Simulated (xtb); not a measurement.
xtb input:

```bash
xtb mol.xyz --gfn 1 --sp --chrg 1 --uhf 2
```
mol.xyz:
```
2

O     -0.00000000    -0.00000000    -0.11564266
H      0.00000000     0.00000000     0.92514126
```

Q: Predict the final energy.

A: -4.22462 Eh (GFN1-xTB).
